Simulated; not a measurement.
Reactions of BH4PS, SMILES `PBS`.

Calculated with an electronic-structure code (gas phase, PBE0-D4/def2-TZVP geometries, no zero-point term in ΔE). CBS: MP2 limit from def2 TZ/QZ plus the TZ coupled-cluster correction, frozen cores. This one scheme is used for every species. Functionals use def2-TZVPP. For Ga, Ge, Se outer-core shells are correlated without core-valence functions, which leaves a few kJ/mol of doubt a bond. Scalar relativity is left out up to krypton. Each species was taken in one conformer, which may not be the lowest. Close contacts that the SMILES don't draw, and that count in the energies: Ga···S 2.53 Å in `S[PH][GaH2]`.

```json
{"reaction": "`PBS` + NH₃ → `NBS` + PH₃", "PBE-D4 (kJ/mol)": "-85"}
{"reaction": "`PBS` + `S[PH][GaH2]` → `P[PH][GaH2]` + `SBS`", "PBE-D4 (kJ/mol)": "-40"}
{"reaction": "`PBS` + `CC(C)O[SiH3]` → `CC(C)BS` + `[SiH3]OP`", "PBE-D4 (kJ/mol)": "-16"}
{"reaction": "`PBS` + `N=C(F)F` → `FC(F)=NP` + `BS`", "PBE-D4 (kJ/mol)": "52"}
{"reaction": "`PBS` + `[SH][GeH2][Cl]` → `SBCl` + `[PH2][GeH2][SH]`", "PBE-D4 (kJ/mol)": "-16"}
{"reaction": "`PBS` + `SC=[Se]` → `PSC=[Se]` + `BS`", "PBE-D4 (kJ/mol)": "16"}
{"reaction": "`PBS` + `N[SiH3]` → `[SiH3]NBS` + PH₃", "PBE-D4 (kJ/mol)": "-84"}
{"reaction": "`PBS` + `CBN` → `CB(N)P` + `BS`", "PBE-D4 (kJ/mol)": "12"}
{"reaction": "`PBS` + `O[SiH]([SiH3])O[SiH3]` → `O[SiH]([SiH3])P` + `[SiH3]OBS`", "PBE-D4 (kJ/mol)": "-7"}
{"reaction": "`PBS` + H₂ → PH₃ + `BS`", "PBE-D4 (kJ/mol)": "11"}
```

Question: Give the CCSD(T)/CBS values in the same order. (Best estimate.)

Answer: the program gave: -89, -40, -29, 47, -15, 13, -92, 8, 2, 1 kJ/mol.

Largest T1 diagnostic: 0.017, for `SC=[Se]`.

Wall-clock times of runs on species here (2 to 15 atoms): PBE-D4/def2-TZVPP single point (26 runs), 0.1 to 7.5 s each on 2 to 4 threads; PBE0-D4/def2-TZVP vibrational analysis (25 runs), 0.15 s to 4.1 min each on 2 to 4 threads, plus one NVIDIA H100 GPU for one of the runs. They ran on various AMD EPYC, Arm Neoverse and Intel Xeon processors (where recorded). Some hosts and some GPUs were shared with other jobs. The program was a development build.
